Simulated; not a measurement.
Consider the ligand exchange at a B–O bond: `BO[SiH2]SC` + `C[NH][ZnH]` → `B[N](C)[ZnH]` + `CS[SiH2]O`.

Calculated with an electronic-structure code (gas phase, PBE0-D4/def2-TZVP geometries, no zero-point term in ΔE). CCSD(T)/CBS adds triple-zeta CCSD(T) − MP2 to the extrapolated MP2 energy (def2 sets, frozen cores). Functionals use def2-TZVPP. Scalar relativity is left out up to krypton. Each species was taken in one conformer, which may not be the lowest.

`BO[SiH2]SC`:

```xyz
12

B     0.595    2.079   -0.266
O     1.322    0.947   -0.328
Si    1.226   -0.452    0.562
S     0.176   -1.970   -0.457
C    -1.497   -1.261   -0.406
H    -0.274    2.192    0.561
H     0.837    2.951   -1.052
H     2.602   -0.949    0.764
H     0.538   -0.123    1.837
H    -2.173   -2.024   -0.789
H    -1.567   -0.378   -1.041
H    -1.785   -1.011    0.615
```

`C[NH][ZnH]`:

Cartesian coordinates in Å:
```
C -0.842 0.497 0.473
N 0.135 0.172 -0.540
Zn 1.462 -1.055 -0.465
H -1.875 0.320 0.140
H -0.694 -0.120 1.363
H -0.781 1.543 0.804
H 0.016 0.729 -1.370
H 2.580 -2.086 -0.405
```

`B[N](C)[ZnH]`:

```xyz
10

B     0.698   -0.997   -0.674
N    -0.044    0.002   -0.068
C     0.222    0.488    1.268
Zn   -1.358    0.547   -1.251
H     0.390   -1.330   -1.800
H     1.624   -1.532   -0.122
H     1.077   -0.041    1.700
H     0.452    1.558    1.269
H    -0.637    0.338    1.930
H    -2.423    0.967   -2.252
```

`CS[SiH2]O`:

Cartesian coordinates in Å:
```
C 0.213 -1.485 0.821
S 0.876 -0.834 -0.743
Si 0.265 1.188 -0.577
O -1.370 1.383 -0.556
H -0.867 -1.357 0.870
H 0.684 -0.996 1.673
H 0.447 -2.549 0.846
H 0.900 1.853 -1.743
H 0.707 1.771 0.711
H -1.856 1.028 -1.303
```

```csv
level,ΔE (kJ/mol)
PBE,-34.5
r2SCAN,-32.4
```

Question: What does CCSD(T)/CBS give? (An estimate is asked.)

Answer: The calculation gave: -29.7 kJ/mol. The listed levels differ from it by -4.8, -2.7 kJ/mol.

Largest T1 diagnostic among the species: 0.016.

In def2-TZVPP, CCSD(T) changes the Hartree–Fock value by −17.8 kJ/mol (the triples alone add −3.1 kJ/mol) and MP2 by −18.3 kJ/mol.

Wall times of runs on species here (8 to 12 atoms): PBE0-D4/def2-TZVPP single point (4 runs), 1.6 to 6 s each on 2 to 4 threads; PBE0-D4/def2-TZVP relaxation (4 runs), 19 to 66 s each on 2 to 4 threads; PBE0-D4/def2-TZVP vibrational analysis (2 runs), 59 s to 3 min each on 2 threads; CCSD(T)/def2-TZVPP single point (2 runs), 2.2 to 5.4 min each on 2 to 4 threads. They ran on various AMD EPYC, Arm Neoverse and Intel Xeon processors. The hosts were shared, and the program was a development build.
